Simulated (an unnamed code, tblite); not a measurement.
Removing and adding an electron: OsCpCl(PF3)2 (C5H5ClF6OsP2). The state is a singlet with charge 0. Geometry: PBE-D4/def2-SVP. The unnamed code, gas phase; energy differences of separate SCF runs; the oxidised species was run as a doublet alone; the reduced species was run as a doublet alone.

```xyz
20

Os    0.293    0.043   -0.252
C    -1.069   -1.667   -0.864
C    -1.599   -0.959    0.291
C    -0.661   -1.108    1.372
C     0.452   -1.911    0.892
C     0.190   -2.231   -0.478
H    -1.546   -1.756   -1.846
H    -2.569   -0.451    0.343
H    -0.792   -0.727    2.393
H     1.333   -2.215    1.469
H     0.881   -2.754   -1.150
Cl    2.156    0.050   -1.804
P     1.447    1.404    1.040
F     2.811    0.874    1.700
F     0.756    1.907    2.405
F     1.973    2.825    0.518
P    -0.694    1.733   -1.254
F    -0.077    2.547   -2.487
F    -1.157    3.007   -0.385
F    -2.130    1.390   -1.903
```

In the def2 sets Os takes a core potential; there is no spin–orbit coupling. The xTB rows come from tblite.

```tsv
level	−HOMO (eV)	vertical IE (eV)	−LUMO (eV)	vertical EA (eV)	HOMO–LUMO gap (eV)	IE − EA (eV)	remarks
GFN1-xTB	11.84	14.22	9.29	6.88	2.55	7.34	–
GFN2-xTB	10.00	12.55	8.15	5.72	1.85	6.83	–
PBE-D4/def2-SVP	5.31	7.99	2.41	0.02	2.90	7.97	HOMO above zero (-1 doublet)
PBE0-D4/def2-SVP	6.59	8.31	1.55	0.08	5.04	8.23	HOMO above zero (-1 doublet)
```

Relaxing the oxidised species (PBE-D4/def2-SVP) changes its energy by -0.34 eV at PBE-D4/def2-SVP, so the adiabatic ionisation energy to this nearest minimum is 7.65 eV. At PBE0-D4/def2-SVP it is 7.86 eV.     A HOMO above zero means that the electron is unbound at that level or that self-interaction error raises the level; the energy of removing that electron tells which. Raw xTB energy differences between charge states are shifted by several eV; the methods need an empirical correction for them. Sets without diffuse functions give affinities that are too small.

Wall-clock times with 20 atoms in the input: PBE-D4/def2-SVP single point in the unnamed code (4 runs), 10 to 17 s each on 6 threads; PBE0-D4/def2-SVP single point in the unnamed code (3 runs), 17 to 43 s each on 6 threads. They ran on Intel Xeon at 2.5 GHz. The hosts were shared, so the times are rough. The unnamed code was a development build.
